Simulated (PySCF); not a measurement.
AlF2H4N, neutral, multiplicity 1. Atoms are numbered in the order given.

```xyz
8

Al    -0.3095     0.4477     0.0000
H     -0.3218     2.0282     0.0000
F     -0.7361    -0.3541     1.4214
F     -0.7361    -0.3541    -1.4214
N      1.6566    -0.1085     0.0000
H      2.3346     0.6587     0.0000
H      1.8313    -0.6871     0.8281
H      1.8313    -0.6871    -0.8281
```
Charge 0, spin multiplicity 1.

Geometry optimised at TPSSh-D3(BJ)/def2-SVP.

All values below come from TDDFT-PBE0/def2-SVPD in PySCF.

Vertical excitations. Gas-phase values at a fixed geometry. State labels are in the subgroup Cs.

Computed UV-visible absorptions:
| state | symmetry | energy (eV) | λ (nm) | f | main pairs |
|---|---|---|---|---|---|
| S1 | A' | 7.13 | 174 | 0.067 | HOMO→LUMO 99 % |
| S2 | A' | 8.34 | 149 | 0.121 | HOMO→LUMO+1 95 % |
| S3 | A" | 8.54 | 145 | 0.126 | HOMO→LUMO+2 95 % |
| S4 | A" | 8.81 | 141 | 0.019 | HOMO−1→LUMO 96 % |
| S5 | A' | 8.88 | 140 | 0.113 | HOMO−2→LUMO 90 % |
| S6 | A' | 9.02 | 137 | 0.102 | HOMO→LUMO+3 93 % |
| S7 | A" | 9.04 | 137 | 0.009 | HOMO−3→LUMO 95 % |
| S8 | A" | 9.32 | 133 | 0.007 | HOMO→LUMO+4 98 % |
| S9 | A' | 9.44 | 131 | 0.050 | HOMO→LUMO+5 87 % |
| S10 | A' | 9.48 | 131 | 0.015 | HOMO−4→LUMO 88 % |
| T1 | A' | 6.80 | 182 | 0 | HOMO→LUMO 93 % |
| T2 | A' | 7.39 | 168 | 0 | HOMO→LUMO+1 83 % |
| T3 | A" | 7.72 | 161 | 0 | HOMO→LUMO+2 93 % |
| T4 | A' | 8.47 | 146 | 0 | HOMO→LUMO+3 60 %, HOMO→LUMO+6 18 % |
Triplets are in the Tamm–Dancoff approximation, which puts them higher than full response would, so one can lie above its singlet here.
